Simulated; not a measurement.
Results of a calculation; reference values are marked as such.
Dynamic dipole polarisability and lines of the silver ion Ag+, [Kr] 4d10. Level of theory: scalar-relativistic Kohn-Sham, LDA (Slater exchange, VWN5 correlation), spin-polarised, spherical densities, finite nucleus; Fermi nuclear charge, rms radius of each element as measured or else 0.836 A^(1/3) + 0.57 fm (a radial shooting solver on a logarithmic mesh with Libxc functionals). Time-dependent linear response with the Hartree and adiabatic LDA kernel, continuum included through the Sternheimer equations, no spin-orbit coupling, so fine structure and intercombination lines are absent. Lines are the poles of the dipole polarisability below minus the highest occupied eigenvalue, found on a grid refined at the orbital gaps; the lowest seven at most are given, and weak or close lines can be missed. The first line takes the name of the lowest orbital gap if no other gap lies below it; otherwise a line is named after a gap within 0.6 % of it, if that gap stands alone.

photon energy (eV),alpha (bohr^3)
0,10.73
1.307,10.82
2.876,11.20
4.444,11.99
6.013,13.54
7.581,17.14
9.150,33.32
10.718,-22.11
12.287,0.4347
13.855,9.623

Lines (eV, oscillator strength): 10.024 (123.7 nm, 4d-5p), f = 0.586; 14.080 (88.06 nm, 4d-6p), f = 0.0376. Higher lines, where found, are left out when the end of the mesh affects them. Those listed give 42 % of the static polarisability (sum of f/w^2). Orbital energy gaps for comparison: 4d-5p 9.512 eV; 4d-6p 14.023 eV. At laser wavelengths: 1550 nm 10.77, 1064 nm 10.80, 780 nm 10.87, 532 nm 11.03, 355 nm 11.45, 266 nm 12.14, 193 nm 14.18 bohr^3.

Timing: the run behind this took 8.4 s of wall time on one thread (processor not recorded).
